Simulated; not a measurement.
Values are calculated unless marked as measured or tabulated.
Valence configurations of the berkelium ion Bk+ (all share [Rn]). Level of theory: scalar-relativistic Kohn-Sham, BLYP, spin-polarised, spherical densities, point nucleus; open shells are filled with parallel spins first (spin-orbit coupling, left out, can overturn this in heavy ions) (a radial shooting solver on a logarithmic mesh with Libxc functionals). Energies are relative to 5f9 7s1; eigenvalues in eV for spin up.

| valence | E (eV) | moment (Bohr magnetons) | e(5f) | e(6d) | e(7p) | e(7s) |
|---|---|---|---|---|---|---|
| 5f9 7s1 | 0.000 | 6 | -10.935 | - | - | -9.611 |
| 5f8.5 6d0.5 7s1 | 0.930 | 7 | -12.971 | -7.561 | - | -10.054 |
| 5f9.5 7s0.5 | 1.005 | 5 | -8.525 | - | - | -8.874 |
| 5f8 7s2 | 1.039 | 6 | -16.499 | - | - | -10.740 |
| 5f10 | 2.602 | 4 | -6.430 | - | - | - |
| 5f9 6d1 | 2.776 | 6 | -9.945 | -6.271 | - | - |
| 5f9 7p1 | 4.368 | 6 | -12.521 | - | -6.123 | - |
| 5f8 7s1 7p1 | 5.264 | 8 | -17.971 | - | -6.851 | -11.974 |
| 5f7.5 6d0.5 7s1 7p1 | 7.707 | 9 | -20.168 | -10.869 | -7.011 | -12.350 |
| 5f7 7s1 7p2 | 15.563 | 10 | -25.460 | - | -8.195 | -14.151 |

NIST lists [Rn] 5f9 7s1 as the ground configuration; this level of theory agrees among the configurations tried. The energies are those of spherical high-spin densities, not of single terms.

Time and hardware: 10 timed runs behind this needed 0.49 to 0.55 s of wall time each (median 0.51 s), on one thread (processor not recorded).
